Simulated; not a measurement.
Values are calculated unless marked as measured or tabulated.
Fl, 114 electrons, occupied as [Rn] 5f14 6d10 7s1.5 7p2 6f0.5 (fractional occupations, a model configuration).

Code: a radial shooting solver on a logarithmic mesh with Libxc functionals. Model: scalar-relativistic Kohn-Sham, SCAN, spin-unpolarised, spherical densities, finite nucleus; meta-GGA in the generalised Kohn-Sham scheme; Fermi nuclear charge, rms radius 6.1 fm (estimated from 0.836 A^(1/3) + 0.57 fm).

Energy parts (hartree):
total: -49237.9217
kinetic: 66244.4765
electron-nucleus: -132163.8694
Hartree: 17388.4298
exchange-correlation: -706.9586

Orbitals (lengths in bohr, moments of r in powers of bohr; r(max) is where P^2 peaks):
| orbital | occ. | eigenvalue (hartree) | r(max) | <1/r> | <r^4> |
|---|---|---|---|---|---|
| 1s | 2 | -7424.192 | 0.005005 | 196.4 | 5.537e-08 |
| 2s | 2 | -1527.110 | 0.03305 | 46.37 | 6.638e-06 |
| 2p | 6 | -1131.658 | 0.03106 | 32.17 | 8.420e-06 |
| 3s | 2 | -412.0018 | 0.09608 | 16.42 | 0.0002375 |
| 3p | 6 | -306.5932 | 0.1053 | 12.61 | 0.0003651 |
| 3d | 10 | -244.8583 | 0.08761 | 11.29 | 0.0002979 |
| 4s | 2 | -119.2913 | 0.2134 | 7.148 | 0.004421 |
| 4p | 6 | -85.18682 | 0.2403 | 5.749 | 0.007364 |
| 4d | 10 | -61.61928 | 0.2433 | 5.125 | 0.009011 |
| 4f | 14 | -40.12116 | 0.2051 | 4.753 | 0.008116 |
| 5s | 2 | -31.68276 | 0.4246 | 3.380 | 0.06341 |
| 5p | 6 | -20.33772 | 0.4891 | 2.749 | 0.1168 |
| 5d | 10 | -11.67145 | 0.5363 | 2.356 | 0.1976 |
| 5f | 14 | -3.79047 | 0.5869 | 1.928 | 0.4487 |
| 6s | 2 | -6.09312 | 0.8371 | 1.552 | 1.067 |
| 6p | 6 | -3.01198 | 1.017 | 1.186 | 2.711 |
| 6d | 10 | -0.78789 | 1.287 | 0.8406 | 12.23 |
| 6f | 0.5 | -0.00918 | 28.64 | 0.03774 | 1006000 |
| 7s | 1.5 | -0.71666 | 1.898 | 0.5924 | 41.54 |
| 7p | 2 | -0.22993 | 2.657 | 0.3890 | 224.8 |

The highest occupied level is 6f at -0.250 eV. The electron density at the nucleus is 4.885e+07 e/bohr^3 (large components only). Summed over all electrons, <r^2> = 528.2 bohr^2, which gives a Langevin (diamagnetic) susceptibility term of -418 x 10^-6 cm^3/mol.

Empty levels of this run are not shown, since the potential may be unsettled where no density lies.

The run behind this needed 0.46 s on one thread (processor not recorded).
